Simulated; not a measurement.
The numbers below are computed, except where a source is named.
Q: Neutral roentgenium, [Rn] 5f14 6d10 7s1. Code: a radial shooting solver on a logarithmic mesh with Libxc functionals. Model: non-relativistic Kohn-Sham, r2SCAN, spin-polarised, spherical densities, point nucleus; meta-GGA in the generalised Kohn-Sham scheme. Every spin shell is full or empty, so the densities are truly spherical. Functionals are evaluated on that one density, not self-consistently. Rank these exchange functionals by their error against the exact value of the orbitals, and give that value: LDA, B88, PBEsol, RPBE, PW91, PW86, WC, AM05, SOGGA, EV93, SCAN, r2SCAN, MS2, Tao-Mo, MVS.

A: Exact: -586.990 hartree. From best to worst, with 100 (|E| - |E exact|)/|E exact| (equal figures are ties): PW91 0.00, MVS +0.01, B88 +0.01, SCAN -0.06, r2SCAN -0.27, RPBE -0.27, PW86 -0.52, WC -0.57, EV93 -0.62, MS2 -0.71, Tao-Mo -0.85, PBEsol -1.60, SOGGA -1.61, AM05 -3.16, LDA -3.31.

Time and hardware: the run behind this took 0.57 s of wall time on one thread (processor not recorded).
